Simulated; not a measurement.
Reactions of CH$_{5}$AlOSe, SMILES `C[Se][AlH][OH]`.

Computed with an electronic-structure code on PBE0-D4/def2-TZVP structures; ΔE is electronic, products minus reactants. CCSD(T)/CBS is the MP2 limit (def2-TZVPP, def2-QZVPP) plus CCSD(T) − MP2 in def2-TZVPP, frozen cores. This one scheme is used for every species. For As, Se outer-core shells are correlated without core-valence functions, which leaves a few kJ/mol of doubt a bond. Scalar relativity is left out up to krypton. One conformer a species, not always the lowest.

Order these by ΔE at CCSD(T)/CBS, lowest first. (An estimate is asked.)
A. `C[Se][AlH][OH]` + `N=CCF` → `C[Se]C=N` + `[OH][AlH][CH2]F`
B. `C[Se][AlH][OH]` + `CC(=O)Cl` → `C[Se]C(C)=O` + `[OH][AlH][Cl]`
C. `C[Se][AlH][OH]` + `NC(O)O` → `C[Se]C(O)O` + `[NH2][AlH][OH]`
D. `C[Se][AlH][OH]` + `CNB[SiH3]` → `C[NH][AlH][OH]` + `C[Se]B[SiH3]`
E. `C[Se][AlH][OH]` + `N[SiH3]` → `[OH][AlH][NH][SiH3]` + `C[SeH]`
F. `C[Se][AlH][OH]` + `[AsH3]` → `C[Se][AsH2]` + `[OH][AlH2]`
G. `C[Se][AlH][OH]` + `BOCO` → `B[O][AlH][OH]` + `C[Se]CO`
H. `C[Se][AlH][OH]` + H₂O → `[OH][AlH][OH]` + `C[SeH]`

B (-14.9 kcal/mol), G (-10.6 kcal/mol), H (-4.3 kcal/mol), E (+3.6 kcal/mol), C (+7.7 kcal/mol), D (+18.3 kcal/mol), F (+20.9 kcal/mol), A (+35.5 kcal/mol).

Largest T1 diagnostic: 0.014, for `CC(=O)Cl`.

Wall-clock times of runs on species here (3 to 12 atoms): PBE0-D4/def2-TZVPP single point (24 runs), 0.2 to 4.3 s each; PBE0-D4/def2-TZVP vibrational analysis (21 runs), 0.8 s to 3.5 min each. They ran on 2 to 4 threads of various AMD EPYC, Arm Neoverse and Intel Xeon processors (where recorded). Some hosts were shared with other jobs. The program was a development build.
